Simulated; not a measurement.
Reactions of `C[Si]1(Cl)CN1`.

Computed with an electronic-structure code on PBE0-D4/def2-TZVP structures; ΔE is electronic, products minus reactants. CCSD(T)/CBS is the MP2 limit (def2-TZVPP, def2-QZVPP) plus CCSD(T) − MP2 in def2-TZVPP, frozen cores. This one scheme is used for every species. For Ga outer-core shells are correlated without core-valence functions, which leaves a few kJ/mol of doubt a bond. Scalar relativity is left out up to krypton. One conformer a species, not always the lowest.

```csv
reaction,MP2/CBS(def2) (kcal/mol)
`C[Si]1(Cl)CN1` + `C=C(N)[SiH3]` → `C=C([SiH3])NC` + `Cl[SiH]1CN1`,20.6
`C[Si]1(Cl)CN1` + `NCBF` → `C[Si]1(F)CN1` + `NCBCl`,1.2
`C[Si]1(Cl)CN1` + `N=C(F)Cl` → `Cl[SiH]1CN1` + `C/N=C(/F)Cl`,17.5
`C[Si]1(Cl)CN1` + `[CH3][GaH][F]` → `[CH3][Ga]([CH3])[F]` + `Cl[SiH]1CN1`,1.8
```

**Question.** Give the CCSD(T)/CBS values in the same order. (Best estimate.)

**Answer.** The calculation gave: 19.8, 1.2, 17.1, 1.9 kcal/mol.

Largest T1 diagnostic: 0.013, for `[CH3][GaH][F]`.

Wall times of runs on species here: PBE0-D4/def2-TZVP vibrational analysis (8 runs), 39 s to 2.6 min each. They ran on 2 to 4 threads of various AMD EPYC, Arm Neoverse and Intel Xeon processors (where recorded). Some shared hosts; development build.
